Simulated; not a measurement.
System: C$_{7}$H$_{13}$, net charge 0, doublet state. It need not be the lowest isomer of its formula. SMILES: C(C(C)(C)C)[C]=C
Structure (B3LYP-D3(BJ)/def2-TZVP minimum search):
```
C
C 1 1.5315
H 2 1.0906 1 111.19
H 2 1.0919 3 108.19 1 121.55
H 2 1.0927 3 107.90 4 116.50
C 1 1.5321 2 109.88 3 59.82
H 6 1.0912 1 111.01 2 -59.81
H 6 1.0921 7 108.21 1 -121.53
H 6 1.0925 7 107.90 8 -116.56
C 1 1.5322 2 109.59 3 -179.69
H 10 1.0919 1 110.67 2 -60.32
H 10 1.0925 11 107.85 1 -121.82
H 10 1.0925 11 107.87 12 -116.41
C 1 1.5503 2 109.91 3 -61.08
H 14 1.0954 1 108.43 2 -176.42
H 14 1.1023 15 106.32 1 -116.77
C 14 1.4652 15 109.23 16 -116.95
C 17 1.3049 14 140.63 15 119.40
H 18 1.0853 17 122.67 14 -179.81
H 18 1.0937 19 116.01 17 -179.88
```
Charge 0, spin multiplicity 2.

Property: atomisation energy (electronic, to ground-state atoms), in eV. Correlated levels leave the core frozen unless marked. Open shells are spin-unrestricted. Spin-orbit coupling is left out. No relativistic terms. The coupled-cluster limit lacks core correlation, which all-electron functionals hold. CBS(X,Y): correlation extrapolated as X^-3; Hartree-Fock from the larger set. The bracket is a focal-point correction in the basis named.

```
level                                                     program  atomisation energy (eV)
-------------------------------------------------  --------------  -----------------------
HF/6-31G                                                  unnamed                    61.06
HF/cc-pVTZ                                                unnamed                    63.32
PBE/def2-TZVPD                                            unnamed                    84.85
PBE-D3(BJ)/def2-TZVPD                             unnamed + dftd3                    85.34
BLYP-D3(BJ)/def2-TZVPD                            unnamed + dftd3                    83.18
BLYP-D4/def2-TZVPD                                unnamed + dftd4                    83.20
B3LYP/def2-TZVPD                                          unnamed                    82.89
PBE0/STO-3G                                               unnamed                   100.26
PBE0/6-31G*                                               unnamed                    84.22
PBE0-D4/def2-TZVP                                 unnamed + dftd4                    84.30
PBE0-D4/def2-TZVPD                                unnamed + dftd4                    84.31
BHLYP/def2-TZVPD                                          unnamed                    81.23
r2SCANh-D4/def2-TZVPD                             unnamed + dftd4                    83.57
LC-wPBE-D4/def2-TZVPD                             unnamed + dftd4                    84.00
B2PLYP-D3(BJ)/def2-TZVPD                          unnamed + dftd3                    82.84
B2PLYP/def2-TZVPD                                         unnamed                    82.48
MP2/6-31G*                                                unnamed                    77.34
SCS-MP2/6-31G                                             unnamed                    73.03
SCS-MP2/cc-pVDZ                                           unnamed                    78.03
CCSD/6-31G                                                unnamed                    72.97
RI-MP2/CBS(cc-pVTZ,cc-pVQZ)+[CCSD(T)-MP2]/cc-pVTZ         unnamed                    83.48
```

The UHF reference is spin-contaminated (<S^2> 0.16 over the pure value in the largest basis).
